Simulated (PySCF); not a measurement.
**Two-component Hartree-Fock for Rn⁺ (radon, charge +1)**

Start: [Xe] 4f14 5d10 6s2 6p5; 6p1/2 filled at m_j = -1/2, +1/2; 6p3/2 filled at m_j = -1/2, +1/2, +3/2. Calculated with PySCF 2.14 in x2c-TZVPall-2c (11s11p9d3f, 110 functions): generalised Hartree-Fock with the X2C-1e Hamiltonian and a Gaussian nucleus; spin-orbit coupling (SO) screened by Boettger's factors. This is a chosen level, not necessarily the ground level.

| spinor shell | electrons | ε, screened SO (eV) | weight of nominal j (screened SO) | rms radius, screened SO (bohr) |
| --- | --- | --- | --- | --- |
| 1s1/2 | 2 | -98940.5 | 1.000 | 0.0169 |
| 2s1/2 | 2 | -18184.8 | 1.000 | 0.0683 |
| 2p1/2 | 2 | -17470.1 | 1.000 | 0.0575 |
| 2p3/2 | 4 | -14715.5 | 1.000 | 0.0663 |
| 3s1/2 | 2 | -4543.3 | 1.000 | 0.174 |
| 3p1/2 | 2 | -4220.4 | 1.000 | 0.166 |
| 3p3/2 | 4 | -3589.4 | 1.000 | 0.183 |
| 3d3/2 | 4 | -3071.5 | 1.000 | 0.160 |
| 3d5/2 | 6 | -2939.6 | 1.000 | 0.165 |
| 4s1/2 | 2 | -1131.9 | 1.000 | 0.379 |
| 4p1/2 | 2 | -988.60 | 1.000 | 0.381 |
| 4p3/2 | 4 | -827.79 | 1.000 | 0.416 |
| 4d3/2 | 4 | -595.73 | 1.000 | 0.421 |
| 4d5/2 | 6 | -564.94 | 1.000 | 0.431 |
| 4f5/2 | 6 | -259.31 | 1.000 | 0.440 |
| 4f7/2 | 8 | -252.22 | 1.000 | 0.443 |
| 5s1/2 | 2 | -237.84 | 1.000 | 0.821 |
| 5p1/2 | 2 | -183.43 | 1.000 | 0.872 |
| 5p3/2 | 4 | -149.94 | 1.000 | 0.951 |
| 5d3/2 | 4 | -68.982 | 1.000 | 1.13 |
| 5d5/2 | 6 | -64.061 | 1.000 | 1.16 |
| 6s1/2 | 2 | -37.478 | 1.000 | 2.00 |
| 6p1/2 | 2 | -23.157 | 0.990 | 2.31 |
| 6p3/2 | 3 | -18.784 | 0.993 | 2.60 |

```json
{"quantity": "E (hartree)", "screened SO": "-23589.14395"}
{"quantity": "M_J", "screened SO": "3/2"}
{"quantity": "⟨J²⟩", "screened SO": "3.760"}
{"quantity": "⟨L²⟩", "screened SO": "2.286"}
{"quantity": "⟨S²⟩", "screened SO": "1.034"}
```

Each row is a mean over spinors that exchange with the open shell spreads, by up to 2.224 eV (6s1/2).

Breit and QED terms are absent; they matter most for the inner s and p1/2 levels.

Densities and radii are taken from the X2C orbitals without a picture-change correction, which distorts them close to the nucleus.

Timing: the PySCF run behind this took 6.7 s (wall time) on one thread of Intel Xeon Platinum 8259CL. The host was shared with other jobs, which can slow a run. Work shared with other runs, such as the integrals, isn't counted.
